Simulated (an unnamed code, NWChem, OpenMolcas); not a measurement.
## Worked example: CH2F2 + Al(CH3)2(OH) → CH3FO + Al(CH3)2F

Species: CH2F2 (difluoromethane) `FCF`, singlet; Al(CH3)2(OH), singlet; CH3FO `OCF`, singlet; Al(CH3)2F, singlet. The partners trade F for OH: C–F and Al–OH bonds give way to C–OH and Al–F.

Shapes, held fixed at every level: PBE0-D4/def2-TZVP. Flexible molecules stand in one conformer, not always the lowest. Programs: unnamed code, NWChem 7.3.0, OpenMolcas 26.06. A level may come from different programs for different species; with the same settings they agree closely. Electronic energies: no zero-point or thermal term.

At CCSD(T)/CBS estimate; 1 Eh = 2625.50 kJ/mol:

| species | energy (Eh) |
| --- | --- |
| CH2F2 | -238.826601 |
| Al(CH3)2(OH) | -397.587886 |
| CH3FO | -214.812543 |
| Al(CH3)2F | -421.624596 |

Problem. Work out ΔE of the reaction at this level.

Solution. 
1. Products less reactants: (-214.812543) + (-421.624596) − [(-238.826601) + (-397.587886)] = -0.022652 Eh = -59.5 kJ/mol.

Other levels give -68.1 (B3LYP/6-31G* (spherical functions)) to -56.6 kJ/mol (CCSD(T)/def2-TZVPP). No measured value is set beside it here. The CBS estimate extrapolates MP2 from def2-TZVPP and def2-QZVPP and adds CCSD(T) − MP2 in the triple-zeta set, cores frozen.

The unnamed code was a development build.
